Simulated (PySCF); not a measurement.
C4H9O, charge -1, singlet, at a GFN2-xTB geometry (a state made from the parent by changing its charge) (in this run its highest filled SCF level lies above zero, so its values depend strongly on the basis, on diffuse functions most of all), with bond 11-3 at 1.3 times its length. Base run: CAMB3LYP/3-21G in PySCF.

PySCF was given this input:
```python
from pyscf import gto, scf, dft

mol = gto.Mole()
mol.atom = '''
    C     1.10949392    0.09572949   -1.03201111
    C     0.08243878   -0.05232472    0.16627085
    C    -1.00894904   -1.07879963   -0.35128482
    C    -0.66686474    1.34251903    0.24108482
    O     0.64050684   -0.40653611    1.29183890
    H     0.61890305    0.39257353   -1.96205636
    H     1.85790060    0.84253122   -0.77060990
    H     1.61807830   -0.85496330   -1.18589775
    H    -1.46103704   -0.76060843   -1.29370233
    H    -1.78956904   -1.17973675    0.40144360
    H    -0.40481620   -2.34631769   -0.53301282
    H     0.04475870    2.11513815    0.52884816
    H    -1.12517016    1.61670257   -0.71209905
    H    -1.44040118    1.29172040    1.00607950
'''
mol.basis = '3-21g'
mol.charge = -1
mol.verbose = 4
mol.build()

mf = dft.RKS(mol)
mf.xc = 'camb3lyp'
mf.kernel()
```

Variants of this job, named by their change:

```tsv
change	ΔE vs base (mEh)	SCF cycles
base	0.000	11
conv_tol = 1e-7	0.000	9
conv_tol = 1e-6	0.000	8
level_shift = 1.0 (with mf.max_cycle = 100)	0.000	26
init_guess = vsap	0.000	12
conv_tol = 1e-11	0.000	13
DIIS = ADIIS	0.000	15
solver = newton	0.000	-
diis = off; damp = 0.3 (with mf.diis_start_cycle = 200; with mf.max_cycle = 150)	0.000	28
init_guess = 1e	0.000	16
level_shift = 0.5 (with mf.max_cycle = 100)	0.000	17
diis_space = 12	0.000	11
level_shift = 0.1 (with mf.max_cycle = 100)	0.000	12
```
